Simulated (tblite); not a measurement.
Compound: C6H16P (charge +1).
Cartesian coordinates in Å at the GFN2-xTB level; atoms count from 1:
```xyz
23
C6H16P angstrom
C      2.2106    0.8606   -0.2229
C      1.4153   -0.1172   -1.0771
C      0.2868   -0.8224   -0.3128
C      0.7868   -1.7476    0.7980
P     -0.8861    0.3857    0.4062
C     -2.3397   -0.4560    1.0679
C     -1.4262    1.6347   -0.7793
H      1.5800    1.6738    0.1411
H      3.0086    1.2996   -0.8149
H      2.6671    0.3621    0.6273
H      0.9970    0.4063   -1.9404
H      2.0881   -0.8845   -1.4634
H     -0.3030   -1.4098   -1.0311
H     -0.0138   -2.3764    1.1815
H      1.5607   -2.4027    0.4051
H      1.2115   -1.1834    1.6260
H     -0.2924    1.0215    1.4750
H     -3.0432    0.2827    1.4524
H     -2.8223   -1.0305    0.2761
H     -2.0549   -1.1278    1.8763
H     -0.5842    2.2300   -1.1297
H     -1.8938    1.1381   -1.6316
H     -2.1578    2.2901   -0.3057
```

Computed with GFN2-xTB (tblite): harmonic, unscaled wavenumbers at the GFN2-xTB geometry, gas phase. The method is semi-empirical: single wavenumbers can be off by several per cent or more. Modes of hydrogen on phosphorus can be 10 to 20 % off. One conformer, not necessarily the lowest.

Harmonic wavenumbers (cm⁻¹): 55.7, 100.5, 141.1, 153.1, 174.9, 188.8, 222.5, 232.8, 251.5, 253.9, 306.8, 337.3, 497.2, 651.5, 717.9, 755.8, 769.5, 792.9, 817.6, 850.8, 873.1, 912.3, 931.3, 939.8, 989.7, 1005.6, 1024.1, 1057.8, 1140.5, 1146.1, 1207.0, 1249.5, 1262.4, 1317.0, 1319.6, 1334.5, 1387.6, 1390.3, 1397.5, 1399.8, 1414.4, 1417.4, 1474.7, 1477.1, 1485.6, 1488.4, 1500.2, 2420.8, 2874.7, 2971.5, 2982.8, 2984.5, 2990.6, 2993.2, 2998.2, 3004.2, 3009.8, 3010.5, 3031.5, 3037.6, 3053.2, 3057.3, 3066.1.

A = 2710, B = 1612, C = 1182 MHz; mass 119.099 u (most abundant isotopes); point group C1, symmetry number 1.

**Question.** Zero-point energy?

**Answer.** ½Σν̃ = 44651 cm⁻¹ = 127.66 kcal/mol.

**Question.** What is S at 500 K and 1 bar for an ideal gas of classical rigid rotors and harmonic oscillators?

**Answer.** Translation 42.83, rotation 30.06, vibration 54.47: S = 127.4 cal/(mol K).

**Question.** And Cp and H(500 K) − H(0)?

**Answer.** Cp = 63.47 cal/(mol K), of which vibrations give 55.52 (their classical limit is 63 R = 125.2); H(500 K) − H(0) = 18.24 kcal/mol without the zero-point energy, 14.26 from vibrations.

**Question.** What must be added to the electronic energy to get the Gibbs energy at 500 K and 1 bar?

**Answer.** ZPE + [H(500 K) − H(0)] − T·S = 127.66 + 18.24 − 63.68 = 82.22 kcal/mol.

**Question.** How do the functions run with temperature in this model?

**Answer.** 
```csv
T (K),S (cal/(mol K)),Cp (cal/(mol K)),H − H(0) (kcal/mol),G − H(0) (kcal/mol),ln q(vib)
50,56.8,12.7,0.48,-2.36,0.33
100,68.2,20.8,1.32,-5.50,1.43
298.15,100.4,41.9,7.53,-22.41,7.21
373.15,110.7,50.4,10.99,-30.33,9.39
750,157.0,82.6,36.66,-81.08,20.09
1000,182.7,95.7,59.05,-123.60,26.74
```

q(vib) and H(0) count from the zero-point level.

**Question.** Blend soft modes into free rotors: weight 1/[1 + (100 cm⁻¹/ν̃)⁴] for the oscillator and the rest for a rotor with moment μB/(μ + B), μ = h/(8π²ν), B = 10⁻⁴⁴ kg m². What vibrational entropy results?

**Answer.** 52.01 cal/(mol K) in place of 54.47, which changes −T·S at 500 K by +1.23 kcal/mol.

**Question.** Which modes carry the vibrational entropy at 500 K?

**Answer.** 55.7 cm⁻¹: 5.63; 100.5 cm⁻¹: 4.46; 141.1 cm⁻¹: 3.79; 153.1 cm⁻¹: 3.63; 174.9 cm⁻¹: 3.37; 188.8 cm⁻¹: 3.22 cal/(mol K); the other 57 give 30.36 together.

Hindered rotation and anharmonicity are outside this model. Other conformers, if any are populated, would add a mixing term that is left out. The structure is chiral; the term R ln 2 for an equal mix with its mirror image is left out.

The GFN2-xTB harmonic vibrations run behind this (23 atoms in its input) took 0.72 s of wall time on one thread of Intel Xeon Platinum 8488C. The host was shared, so the time is rough.
